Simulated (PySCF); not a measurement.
Excited states between 380 and 750 nm. Vertical TDDFT excitations of isolated species (PySCF; the level stands beside each; core orbitals frozen in the response), one conformer each, no solvent. Atoms past krypton carry core potentials; spin–orbit coupling is left out.

1. `CO[SiH2]C#C[SiH3]`
2. `OCCCOCF`
3. `C#CC(=C)C(C)=O`
4. `Cc1nnncc1C#N`
5. `C=C1C=C(Cl)/C1=C/F`
6. `[O+]#[C-]->[Ag][SiH3]`
7. `C[Si](C)(C)[N]=[Ta]([F])([F])[F]`

Q: For which of them does the calculation put a singlet between 380 and 750 nm?

A: 4.

1. (PBE0/def2-SVPD on a GFN2-xTB geometry) 226 nm (f 0.000); 212 nm (f 0.004); 207 nm (f 0.000); 197 nm (f 0.003); 181 nm (f 0.032).
2. (PBE0/def2-SVPD on a GFN2-xTB geometry) 172 nm (f 0.008); 161 nm (f 0.012); 155 nm (f 0.031); 154 nm (f 0.001); 153 nm (f 0.016).
3. (PBE0/def2-SVPD on a GFN2-xTB geometry) 345 nm (f 0.000); 255 nm (f 0.127); 244 nm (f 0.000); 206 nm (f 0.000); 195 nm (f 0.000). No computed singlet lies in the visible range (380 to 750 nm); the lowest, at 345 nm, stands 0.33 eV above its violet end (3.26 eV); a Tamm–Dancoff triplet lies at 425 nm, without intensity as long as spin–orbit coupling is left out.
4. (PBE0/def2-SVPD on a GFN2-xTB geometry) 422 nm (f 0.002); 348 nm (f 0.000); 326 nm (f 0.000); 280 nm (f 0.005); 225 nm (f 0.082). S1 lies in the visible range (380 to 750 nm), at 422 nm, f = 0.0021; light of that wavelength is violet, and its complementary colour is yellow-green; a Tamm–Dancoff triplet lies at 585 nm, without intensity as long as spin–orbit coupling is left out.
5. (PBE0/def2-SVPD on a GFN2-xTB geometry) 259 nm (f 0.109); 253 nm (f 0.006); 203 nm (f 0.522); 201 nm (f 0.005); 194 nm (f 0.550).
6. (CAM-B3LYP/def2-SVPD on a PBE0-D3(BJ)/def2-SVP geometry) 356 nm (f 0.054 summed over 2 states); 216 nm (f 0.068); 215 nm (f 0.012); 214 nm (f 0.096); 207 nm (f 0.035 summed over 2 states). No computed singlet lies in the visible range (380 to 750 nm); the lowest, at 356 nm, stands 0.22 eV above its violet end (3.26 eV); a Tamm–Dancoff triplet lies at 395 nm, without intensity as long as spin–orbit coupling is left out.
7. (wB97X-D/def2-SVPD on a PBE0-D3(BJ)/def2-SVP geometry) 233 nm (f 0.000); 224 nm (f 0.009 summed over 2 states); 212 nm (f 0.044); 190 nm (f 0.046 summed over 2 states); 186 nm (f 0.000).

Wall times: TDDFT CAM-B3LYP/def2-SVPD (7 atoms), 29 s; TDDFT PBE0/def2-SVPD (5 runs, 12 to 16 atoms), 30 to 86 s each; TDDFT wB97X-D/def2-SVPD (18 atoms), 1.8 min. They ran on one thread of Arm Neoverse V2 or Intel Xeon Platinum 8559C (where recorded). The times give a sense of scale, and aren't a controlled comparison. Some hosts were shared with other jobs.
